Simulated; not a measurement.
Results of a calculation; reference values are marked as such.
The thulium ion Tm+, configuration [Xe] 4f13 6s1 (the NIST ground configuration). Level of theory: Dirac Kohn-Sham, BLYP, spin-unpolarised, spherical densities, finite nucleus; open shells fill j = l - 1/2 first; Fermi nuclear charge, rms radius 5.2256 fm (a radial shooting solver on a logarithmic mesh with Libxc functionals).

Normalised radial functions P(r) = r R(r) (large component), r in bohr:

| r | 5s1/2 | 4f7/2 | 5d5/2 |
|---|---|---|---|
| 0.002908 | 0.1098 | 0.0000 | 0.0000 |
| 0.003941 | 0.1310 | 0.0000 | 0.0001 |
| 0.005341 | 0.1509 | 0.0000 | 0.0002 |
| 0.007297 | 0.1652 | 0.0000 | 0.0004 |
| 0.00989 | 0.1657 | 0.0000 | 0.0010 |
| 0.01351 | 0.1421 | 0.0001 | 0.0024 |
| 0.01831 | 0.0848 | 0.0004 | 0.0053 |
| 0.02482 | -0.0109 | 0.0013 | 0.0113 |
| 0.0339 | -0.1362 | 0.0038 | 0.0233 |
| 0.04595 | -0.2408 | 0.0105 | 0.0440 |
| 0.06277 | -0.2517 | 0.0284 | 0.0769 |
| 0.08507 | -0.1008 | 0.0695 | 0.1164 |
| 0.1153 | 0.1767 | 0.1556 | 0.1460 |
| 0.1575 | 0.3786 | 0.3175 | 0.1315 |
| 0.2135 | 0.2263 | 0.5572 | 0.0430 |
| 0.2893 | -0.2486 | 0.8389 | -0.1030 |
| 0.3952 | -0.5631 | 1.0676 | -0.2191 |
| 0.5357 | -0.2274 | 1.1208 | -0.1887 |
| 0.7318 | 0.5443 | 0.9839 | 0.0098 |
| 0.9918 | 1.0323 | 0.7460 | 0.2735 |
| 1.344 | 0.9415 | 0.4990 | 0.4902 |
| 1.836 | 0.5193 | 0.2943 | 0.5945 |
| 2.489 | 0.1811 | 0.1587 | 0.5778 |
| 3.373 | 0.0367 | 0.0761 | 0.4701 |
| 4.608 | 0.0035 | 0.0298 | 0.3054 |
| 6.245 | 0.0001 | 0.0090 | 0.1490 |
| 8.531 | 0.0000 | 0.0017 | 0.0465 |
| 11.56 | 0.0000 | 0.0002 | 0.0086 |

5s1/2: eigenvalue -59.806 eV, 4 radial nodes at r = 0.0241, 0.0958, 0.250, 0.591 bohr, <r> = 1.23 bohr, 90 % of the charge inside 1.78 bohr. 4f7/2: eigenvalue -9.020 eV, 0 radial nodes, <r> = 0.819 bohr, 90 % of the charge inside 1.44 bohr. 5d5/2 (empty): eigenvalue -6.449 eV, 2 radial nodes at r = 0.235, 0.723 bohr, <r> = 2.86 bohr, 90 % of the charge inside 4.66 bohr.

Time and hardware: the run behind this needed 0.16 s of wall time on one thread (processor not recorded).
